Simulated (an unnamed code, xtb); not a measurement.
Molecule: IBr (charge 0, singlet). SMILES: BrI

Atoms: I1, Br2. Bonds: I1-Br2.

Optimised bond lengths (Å) and angles (degrees) at several levels: GFN1-xTB with xtb; PBE/def2-TZVP with the unnamed code; r2SCAN/def2-TZVP with the unnamed code; B3LYP-D3(BJ)/def2-TZVP with the unnamed code; PBE0/def2-TZVP with the unnamed code; wB97X-V/def2-TZVP with the unnamed code; MP2/def2-TZVP with the unnamed code.

| coordinate | GFN1-xTB | PBE/def2-TZVP | r2SCAN/def2-TZVP | B3LYP-D3(BJ)/def2-TZVP | PBE0/def2-TZVP | wB97X-V/def2-TZVP | MP2/def2-TZVP |
|---|---|---|---|---|---|---|---|
| I1-Br2 | 2.492 | 2.494 | 2.478 | 2.500 | 2.464 | 2.454 | 2.472 |
